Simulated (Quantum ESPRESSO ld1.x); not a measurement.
The numbers below are computed, except where a source is named.
Species: Cf IV. Configuration: [Hg] 5f10 6p5 (not the ground configuration). Code: ld1.x of Quantum ESPRESSO 7.5. Model: scalar-relativistic Kohn-Sham, LDA (Slater exchange, VWN5 correlation), spin-unpolarised, spherical densities, point nucleus.

Unscreened Slater integrals over Kohn-Sham orbitals (cm^-1).

integral,value
"F0(5f,5f)",174600
"F2(5f,5f)",86042
"F4(5f,5f)",55944
"F6(5f,5f)",40989
"F0(5f,6p)",138530
"F2(5f,6p)",61055
"G2(5f,6p)",40217
"G4(5f,6p)",29635
"F0(5f,6s)",160530
"G3(5f,6s)",50424
"F0(5f,5d)",204460
"F2(5f,5d)",96866
"F4(5f,5d)",62460
"G1(5f,5d)",115510
"G3(5f,5d)",71356
"G5(5f,5d)",50929
"F0(5f,5p)",213150
"F2(5f,5p)",93496
"G2(5f,5p)",76221
"G4(5f,5p)",51944
"F0(6p,6p)",122720
"F2(6p,6p)",67252
"F0(6p,6s)",134580
"G1(6p,6s)",82472
"F0(6p,5d)",150090
"F2(6p,5d)",49006
"G1(6p,5d)",13919
"G3(6p,5d)",13350
"F0(6p,5p)",152900
"F2(6p,5p)",42388
"G0(6p,5p)",7076.4
"G2(6p,5p)",9656.0
"F0(6s,6s)",152690
"F0(6s,5d)",179900
"G2(6s,5d)",30996
"F0(6s,5p)",184640
"G1(6s,5p)",16483
"F0(5d,5d)",254920
"F2(5d,5d)",134660
"F4(5d,5d)",91835
"F0(5d,5p)",272450
"F2(5d,5p)",142290
"G1(5d,5p)",178080
"G3(5d,5p)",112350
"F0(5p,5p)",295150
"F2(5p,5p)",158700

Derived for the open shells (J is the average intra-shell exchange parameter used in DFT+U). 5f: F4/F2 = 0.650, F6/F2 = 0.476, J = (286 F2 + 195 F4 + 250 F6)/6435 = 7112 cm^-1. 6p: J = F2/5 = 13450 cm^-1.

The calculation behind this needed 0.85 s on one thread (processor not recorded).
